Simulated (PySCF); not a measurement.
## Static response to an electric field

(Me)2Al-NH-SiH3, C2H10AlNSi.
Structure used (PBE0-D3(BJ)/def2-SVP), in Å, numbered top down from 1:
```
atom  x, y, z in Å
Al1    0.645   -0.156    0.010
C2     2.138   -1.127   -0.804
C3     0.765    0.869    1.669
N4    -0.936   -0.261   -0.848
Si5   -2.494    0.395   -0.454
H6     3.067   -1.046   -0.218
H7     1.908   -2.201   -0.912
H8     2.357   -0.752   -1.819
H9     1.785    1.245    1.845
H10    0.508    0.233    2.535
H11    0.075    1.727    1.691
H12   -0.932   -0.825   -1.697
H13   -3.517   -0.663   -0.161
H14   -2.344    1.246    0.765
H15   -3.057    1.239   -1.557
```

Level: CAM-B3LYP/def2-SVPD (PySCF), static field, nuclei fixed, core orbitals frozen in the response. The polarisability tensor in these axes (au):

```
x   97.54 -5.57  1.97
y   -5.57 77.48  5.78
z    1.97  5.78 82.57
```

Q: Diagonalise the tensor; give its mean and Δα, where Δα² is half the sum of the squared differences of the eigenvalues.

A: Principal values 72.40, 86.19 and 98.99 au; mean 85.86 au = 12.72 Å³ = 14.16 × 10⁻⁴⁰ C²·m²/J; Δα = 23.04 au (27 % of the mean).

Q: What is the dipole moment, and where does it point?

A: (0.87, -0.50, -0.38) D, 1.07 D in size, pointing from the negative to the positive side. Measured along this direction, the outermost atoms are H14 at the negative end and H6 at the positive end.

Q: Refractivity n − 1 of an ideal gas of it at 350 K and 1 atm, from the electronic α?

A: N = p/kT = 2.0968 × 10¹⁹ cm⁻³, so n − 1 = 2π × N × 12.72 × 10⁻²⁴ cm³ = 1676 × 10⁻⁶ at long wavelengths.

Q: Find the Langevin capture rate constant for H3O+ (19.018 u) meeting this molecule (103.040 u), k = 2.342 × 10⁻⁹ cm³/s × √(α in Å³ / reduced mass in u).

A: The reduced mass is 16.06 u, so k = 2.08 × 10⁻⁹ cm³/s. The formula leaves out the permanent dipole, which adds to the capture rate.

Q: What are the principal values of the traceless quadrupole moment, Θ = ½Σq(3rr − r²1), about the centre of nuclear charge?

A: -4.75, 1.58, 3.18 D·Å. The values depend on the origin, since the dipole doesn't vanish. The electronic extent ⟨r²⟩ about the same centre is 1026 bohr², a root-mean-square distance of 2.26 Å for the 56 electrons.

Q: In a dilute gas of rigid molecules at 500 K, how does the orientational term μ²/3kT compare with the electronic polarisability?

A: In Gaussian units μ²/3kT = 5.53 Å³ against 12.72 Å³, a ratio of 0.43; the Debye molar polarisation (4π/3)N_A(α + μ²/3kT) is 46.1 cm³/mol, leaving out the vibrational part.

Q: What molar refraction does this α imply?

A: Lorentz–Lorenz: R = (4π/3)N_A α = 2.5225 cm³/(mol·Å³) × 12.72 Å³ = 32.1 cm³/mol, in the limit of long wavelengths.

Geometry: PBE0-D3(BJ)/def2-SVP; no solvent, vibrations or thermal averaging.

These values come from a run that also computed excited states. Time: 26 s of wall time (with the writing of density and orbital grids); peak memory 0.92 GiB. Hardware: Intel Xeon 6975P-C, one thread (shared host).
